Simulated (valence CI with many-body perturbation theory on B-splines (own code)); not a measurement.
**Forbidden lines of Bk31+**

Method: valence CI with perturbative core correlation (CI+MBPT): six valence electrons over a frozen Dirac-Fock core [Kr] 4d10 4f14, a basis of 9 s, 9 p, 8 d, 6 f, 3 g, 1 h functions for each j, with the one-electron correlation potential Σ1, the two-electron term Σ2, the three-electron term Σ3, Breit, model QED; selected CI, second order for the rest, scaled by the run's own slope (own B-spline code, finite nucleus).

The last digits are not significant, and no measured levels were compared; by estimate large intervals hold to a few tenths of a per cent, small ones and those within an open d or f shell to about a per cent. Among the levels kept, up to 320 cm⁻¹ of a level comes from second order outside the variational space, and about a tenth of that is noise between levels of different J, which matters for small intervals. The list stops below the first excitations out of the core.

Lines 1 to 11 of 11 in falling wavelength, among levels below 1645600 cm⁻¹, chosen from the decays that carry over 1 % of a level's rate. Wavelengths and rates use the calculated energies. Electric multipoles are in the length gauge, E1 and E2 with the static RPA response of the core. S is in atomic units (e²a₀⁴ for E2 and M2, e²a₀⁶ for E3), for M1 in squared Bohr magnetons. Weak lines are less certain than strong ones. Lines between different terms over intervals too small for the method are left out, as are lines whose strength nearly cancels. The highest levels of a list are the least certain.

Levels are named by their leading jj configuration (3d3/2^4 stands for four electrons in 3d with j = 3/2), which in mixed levels can hold well under half, so a name can repeat and another be missing.

| λ vac (nm) | Upper | Lower | Type | A (s⁻¹) | S (a.u.) |
| --- | --- | --- | --- | --- | --- |
| 206.7 | (5s^2 5p1/2^2 5p3/2^2) J=0 | (5s^2 5p1/2^2 5p3/2^2) J=2 | E2 | 4.19e+00 | 1.41e-01 |
| 78.69 | (5s^2 5p1/2^2 5p3/2 5d5/2) J=4 | (5s^2 5p1/2^2 5p3/2 5d3/2) J=3 | M1 | 2.43e+04 | 3.96e+00 |
| 13.74 | (5s^2 5p1/2 5p3/2^3) J=1 | (5s^2 5p1/2^2 5p3/2^2) J=0 | M1 | 2.32e+06 | 6.69e-01 |
| 13.31 | (5s^2 5p1/2 5p3/2^3) J=2 | (5s^2 5p1/2^2 5p3/2^2) J=0 | E2 | 3.06e+05 | 5.70e-02 |
| 12.88 | (5s^2 5p1/2 5p3/2^3) J=1 | (5s^2 5p1/2^2 5p3/2^2) J=2 | M1 | 6.73e+06 | 1.60e+00 |
| 12.88 | (5s^2 5p1/2 5p3/2^3) J=1 | (5s^2 5p1/2^2 5p3/2^2) J=2 | E2 | 9.06e+05 | 8.62e-02 |
| 12.57 | (5s^2 5p3/2^4) J=0 | (5s^2 5p1/2 5p3/2^3) J=2 | E2 | 4.16e+06 | 1.16e-01 |
| 12.50 | (5s^2 5p1/2 5p3/2^3) J=2 | (5s^2 5p1/2^2 5p3/2^2) J=2 | M1 | 4.15e+06 | 1.50e+00 |
| 12.50 | (5s^2 5p1/2 5p3/2^3) J=2 | (5s^2 5p1/2^2 5p3/2^2) J=2 | E2 | 1.39e+06 | 1.89e-01 |
| 12.20 | (5s^2 5p3/2^4) J=0 | (5s^2 5p1/2 5p3/2^3) J=1 | M1 | 1.77e+07 | 1.19e+00 |
| 9.073 | (5s^2 5p1/2^2 5p3/2 5d5/2) J=4 | (5s^2 5p1/2^2 5p3/2^2) J=2 | M2 | 4.82e+03 | 2.38e-04 |

Run time: the run behind this took 8.7 min (wall time) on one thread of Intel Xeon at 2.3 GHz. The host was shared, so the time is rough.
